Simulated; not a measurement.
The same path of GaH3O2 + H2 (8 atoms, charge 0, multiplicity 1) was run 3 times with different band settings. Lost on the way: H7–H8. Made: Ga1–H7, O2–H8.

These are results of RKS B3LYP-D4/def2-SVP, not measurements.

Relaxed end points:

```xyz
8
Properties=species:S:1:pos:R:3
Ga -0.225 -0.582 -0.223
O 0.099 -0.236 1.511
H -0.685 -0.103 2.058
O 1.263 -0.878 -1.158
H 2.070 -0.842 -0.626
H -1.616 -0.631 -0.907
H 0.153 2.971 1.688
H 0.221 2.211 1.672
```

```xyz
8
Properties=species:S:1:pos:R:3
Ga -0.349 0.636 -0.179
O -0.191 -0.142 1.837
H -0.106 0.545 2.515
O 1.406 0.023 -0.136
H 1.621 -0.688 -0.752
H -1.376 -0.284 -0.928
H -0.458 2.173 0.118
H 0.732 -0.353 1.540
```

Common settings: optimiser quadratic models (default); start path through a guess of the saddle point; force threshold 0.03 eV/Å; iteration limit 60; end points relaxed.

| run | movable images | climbing image | spring |
| --- | --- | --- | --- |
| 1 | 7 | yes | 5.0 eV/Å² |
| 2 | 7 | yes | 50.0 eV/Å² |
| 3 | 1 | no | 5.0 eV/Å² |

(1) What does each run give, and how far can it be trusted?

## Answers

(1) Run 1: converged after 17 iterations, highest image 1.027 eV above the first end. The profile has 2 maxima (images 2, 4) with wells between them (image 3): this band takes more than one step, which may be the mechanism or a detour left from its start path. A vibrational analysis at the climbing image gives one clearly imaginary mode, 1243i cm⁻¹: a first-order saddle point.
Run 2: converged after 17 iterations, highest image 1.027 eV above the first end. The profile has 2 maxima (images 2, 4) with wells between them (image 3): this band takes more than one step, which may be the mechanism or a detour left from its start path. Another band between the same ends (7 images) ends at a top of the same energy, where a vibrational analysis finds 1 clearly imaginary mode.
Run 3: converged after 49 iterations, highest image 0.110 eV above the first end. No image climbed, so the highest image needn't sit at the top of the path. A band with more images between the same ends climbed to 1.03 eV, so this one has probably stepped over the top. So few images can step over the top or miss a turn of the path.
The orbitals stay closed-shell, which can raise the energy where a bond breaks towards radicals; this wasn't checked here.

Wall-clock times: B3LYP-D4/def2-SVP relaxation (2 runs, 8 atoms), 20 to 21 s each; B3LYP-D4/def2-SVP vibrational analysis, 33 s; B3LYP-D4/def2-SVP path search (3 runs, 8 atoms), 49 s to 2 min each. They ran on 2 threads of Intel Xeon 6975P-C (Granite Rapids). Launch command: `dft run input.yaml --threads 2 --pin off --max-ram 3072MiB --backend cpu --events-out ev --progress --plain --runs-dir out`. The times give a sense of scale, and aren't a controlled comparison. The hosts were shared with other jobs. The program was a development build.
